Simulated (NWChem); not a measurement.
```json
[
 {"": "A", "SMILES": "S[Te][GeH3]", "formula": "GeH4TeS", "geometry optimised at": "PBE0/def2-SVP"},
 {"": "B", "SMILES": "O(B([SiH3])O)C", "formula": "CH7BO2Si", "geometry optimised at": "PBE0/def2-SVP"},
 {"": "C", "SMILES": "[F][Al]([SiH3])[Cl]", "formula": "AlSiH3ClF", "geometry optimised at": "PBE0/def2-SVP"},
 {"": "D", "SMILES": "[SiH3][O][Cd][Cl]", "formula": "CdSiH3OCl", "geometry optimised at": "PBE-D3(BJ)/def2-SVP"}
]
```

### Question
Rank by dipole moment, lowest first, as NWChem gives it at HCTH/407/def2-SVP; def2 core potentials past Kr. Flexible species stand in one conformer each, which need not be the lowest.

### Answer
D (0.22 D), B (0.82 D), A (1.32 D), C (1.63 D)
